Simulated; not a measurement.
Total energies of (Me2Ga-mu-NH2)3 (C6H24Ga3N3) from the program at PBE-D4/def2-TZVP, gas phase (1 Eh = 27.2114 eV = 2625.5 kJ/mol). The reference geometry is relaxed at PBE-D4/def2-SVP.

```json
{"state": "charge 0 singlet", "geometry": "reference", "energy (Eh)": "-6180.86139"}
{"state": "charge 1 doublet", "geometry": "reference", "energy (Eh)": "-6180.57320"}
{"state": "free Ga atom (doublet)", "geometry": "–", "energy (Eh)": "-1924.51515"}
{"state": "free C atom (triplet)", "geometry": "–", "energy (Eh)": "-37.79597"}
{"state": "free N atom (quartet)", "geometry": "–", "energy (Eh)": "-54.53214"}
{"state": "free H atom (doublet)", "geometry": "–", "energy (Eh)": "-0.49962"}
```

Single mean-field runs in def2-TZVP are fitted with def2-universal-jkfit.

(1) Work out the vertical ionisation energy to the doublet.

(2) What is the binding energy per atom against free atoms?

(1) E(charge 1 doublet) − E(charge 0 singlet) = -6180.57320 − (-6180.86139) = 0.28819 Eh = 7.84 eV. For comparison, −ε of the highest occupied level is 5.85 eV at this level, 1.99 eV less.

(2) Atoms: 3 × (-1924.51515) + 6 × (-37.79597) + 3 × (-54.53214) + 24 × (-0.49962) = -6175.90857 Eh. Binding: -6175.90857 − (-6180.86139) = 4.95282 Eh = 134.77 eV, or 3.74 eV for each of 36 atoms (no zero-point energy, no counterpoise term).

At PBE-D4/def2-TZVP the gap within one spin of the charge 1 doublet nearly closes, so an electron or hole may be smeared out by delocalisation error.

Timing: of two timed runs behind this (PBE-D4/def2-TZVP single point; inputs of 36 atoms), the shorter took 6.5 s of wall time and the longer 8.5 s, on one NVIDIA H100 GPU, with 2 threads of AMD EPYC 7R13. Launch command: `dft run in.yaml --threads 2 --pin off --events-out ev --progress --plain --max-ram 32768MiB --backend cuda --devices 0, --max-vram 18GiB`. The hosts and some GPUs were shared, so the times are rough. The program was a development build.
